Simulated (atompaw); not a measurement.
# How hard is this Mo (Z = 42) PAW (atompaw) potential?

```json
{
  "Element": "Mo (Z = 42)",
  "Generator": "atompaw 4.2.0.5",
  "Type": "PAW",
  "Functional": "LDA (PW92)",
  "Relativity": "non-relativistic",
  "Frozen core": "[Kr]",
  "Valence charge": "6",
  "Reference configuration": "4d5 5s1 5p0",
  "Partial waves": "5s (bound): rc 3.00 bohr; 5s channel at 1.55 Ry: rc 3.00 bohr; 5p (bound, empty): rc 3.00 bohr; 5p channel at 2.85 Ry: rc 3.00 bohr; 4d (bound): rc 1.65 bohr; 4d channel at 0.15 Ry: rc 3.00 bohr",
  "Local potential": "bessel scheme, radius 2.25 bohr",
  "Core correction": "smooth core density matched at 2.50 bohr",
  "Augmentation charge": "sinc compensation charge, radius 2.80 bohr; PAW radius 3.00 bohr; waves and projectors: custom rrkj gramschmidtortho"
}
```

The pseudo-atom Hamiltonian at the reference potential is diagonalised in spherical Bessel functions j_l(qr) that vanish at 20 bohr, with q² up to the cutoff. All-electron valence levels (Ry): 5s -0.2959, 5p -0.0844, 4d -0.3066.

**Question.** How do the lowest levels (Ry) of each channel move with the cutoff, and are there ghosts?

**Answer.**

| cutoff (Ry) | s #1 | s #2 | p #1 | p #2 | d #1 | f #1 | f #2 | Σ f·Δε (mRy) |
| --- | --- | --- | --- | --- | --- | --- | --- | --- |
| 8 | -0.2959 | 0.0098 | -0.0844 | 0.0503 | -0.1376 | 0.1060 | 0.2252 | 845.4 |
| 12 | -0.2959 | 0.0098 | -0.0844 | 0.0503 | -0.2650 | 0.1060 | 0.2252 | 208.3 |
| 18 | -0.2959 | 0.0098 | -0.0844 | 0.0503 | -0.2920 | 0.1060 | 0.2252 | 73.1 |
| 25 | -0.2959 | 0.0098 | -0.0844 | 0.0503 | -0.2963 | 0.1060 | 0.2252 | 51.7 |
| 35 | -0.2959 | 0.0098 | -0.0844 | 0.0503 | -0.3054 | 0.1060 | 0.2252 | 6.0 |
| 45 | -0.2959 | 0.0098 | -0.0844 | 0.0503 | -0.3063 | 0.1060 | 0.2252 | 1.6 |
| 55 | -0.2959 | 0.0098 | -0.0844 | 0.0503 | -0.3065 | 0.1060 | 0.2252 | 0.9 |
| 70 | -0.2959 | 0.0098 | -0.0844 | 0.0503 | -0.3066 | 0.1060 | 0.2252 | 0.1 |
| 400 | -0.2959 | 0.0098 | -0.0844 | 0.0503 | -0.3066 | 0.1060 | 0.2252 | 0.0 |

Result: no extra level below or beside the all-electron valence levels (s, p, d, f tested); 10 mRy is reached at 35 Ry and 1 mRy at 55 Ry.

Timing: the atompaw run behind this took 0.46 s of wall time on one thread (processor not recorded).
